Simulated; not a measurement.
A set of 12 reactions (group exchange), with CCSD(T)/CBS values in kJ/mol:

| reaction | ΔE |
| --- | --- |
| `CB[SiH2]S` + `BO` → `CBBO` + `[SiH3]S` | 15.7 |
| `SC[SiH2][SeH]` + `C[O][GeH2][Cl]` → `C[O][GeH]([Cl])[SeH]` + `[SiH3]CS` | -13.5 |
| `NBO[SiH3]` + `FC(F)C(F)(F)F` → `NBC(F)F` + `FC(F)(F)O[SiH3]` | 112.5 |
| `BNCO` + `CC1=CC1C` → `CBNCO` + `CC1C=C1` | -22.6 |
| `C[SiH2][AlH][AlH2]` + `CC[SiH3]` → `C[CH]([SiH3])[AlH][AlH2]` + `C[SiH3]` | -0.3 |
| `N[Si](O)(O)[TeH]` + `BC` → `CB[TeH]` + `N[SiH](O)O` | -16.5 |
| `F[B](F)[SnH3]` + `CC(C)CCS` → `SC[CH2][SnH3]` + `CC(C)B(F)F` | -26.4 |
| `CC(C)=CN` + SiH₄ → `C/C([SiH3])=C\N` + CH₄ | -49.6 |
| `[ZnH][C]1=C[SiH2]1` + `CC(N)F` → `C[CH](F)[ZnH]` + `NC1=C[SiH2]1` | 67.8 |
| `BCB[SiH2]F` + `[SiH3][GeH3]` → `F[SiH2][GeH2][SiH3]` + `BCB` | -34.0 |
| `O[SiH](O)[CH2][GeH3]` + `C[SiH3]` → `C[SiH2][CH2][GeH3]` + `O[SiH2]O` | 10.0 |
| `C#C[SiH2]O` + `OBF` → `O[SiH2]B(O)F` + `C#C` | 73.6 |

Isolated molecules relaxed with PBE0-D4/def2-TZVP; ΔE leaves out vibrations. CCSD(T)/CBS is the MP2 limit (def2-TZVPP, def2-QZVPP) plus CCSD(T) − MP2 in def2-TZVPP, frozen cores. This one scheme is used for every species. Functionals use def2-TZVPP. def2 core potentials past Kr. For Ge, Se, Sn, Te outer-core shells are correlated without core-valence functions, which leaves a few kJ/mol of doubt a bond. Scalar relativity is left out up to krypton. Each species was taken in one conformer, which may not be the lowest.

Give the mean, mean absolute and largest difference (level minus CCSD(T)/CBS, kJ/mol) for: PBE-D4, r2SCAN-D4, PBE0-D4, ωB97M-V, B2PLYP, PBE0, MP2/def2-TZVPP, SCS-MP2/def2-TZVPP, CCSD/def2-TZVPP, HF/def2-QZVPP, MP2/def2-QZVPP, SCS-MP2/def2-QZVPP, MP2/CBS(def2), CCSD/CBS(def2). (Best estimate.)

Computed: 
```tsv
level	mean	mean absolute	largest
PBE-D4	-1.8	6.6	-22.2
r2SCAN-D4	-1.1	3.4	-12.4
PBE0-D4	-0.5	4.8	-15.0
ωB97M-V	-0.8	3.1	-7.0
B2PLYP	-0.6	2.3	-6.7
PBE0	-0.6	4.7	-15.2
MP2/def2-TZVPP	0.2	3.4	9.4
SCS-MP2/def2-TZVPP	0.7	2.9	8.7
CCSD/def2-TZVPP	0.8	1.9	4.7
HF/def2-QZVPP	3.1	5.4	10.8
MP2/def2-QZVPP	0.0	3.4	-9.4
SCS-MP2/def2-QZVPP	0.5	2.7	8.7
MP2/CBS(def2)	-0.3	3.7	-9.4
CCSD/CBS(def2)	0.4	1.0	2.3
```

The largest T1 diagnostic in the set is 0.015, for `[ZnH][C]1=C[SiH2]1` (customary mark 0.02).

CCSD(T)/CBS is a level of theory with its own doubt, and the functionals carry their triple-zeta basis error, so these figures describe this set and don't rank the functionals.

Wall-clock times of runs on species here (4 to 18 atoms): PBE-D4/def2-TZVPP single point (47 runs), 0.3 to 5.5 s each on 2 to 4 threads, plus one NVIDIA H100 GPU for 3 of the runs; B97M-V/def2-TZVPP single point (35 runs), 0.85 to 14 s each on 2 to 4 threads, plus one NVIDIA H100 GPU for one of the runs; MP2/def2-QZVPP single point (37 runs), 4.5 to 40 s each on 2 to 4 threads, plus one NVIDIA H100 GPU for 4 of the runs; PBE0-D4/def2-TZVP vibrational analysis (34 runs), 1.7 s to 3.4 min each on 2 to 4 threads. They ran on various AMD EPYC, Arm Neoverse and Intel Xeon processors (where recorded). Some hosts and some GPUs were shared with other jobs. The program was a development build.
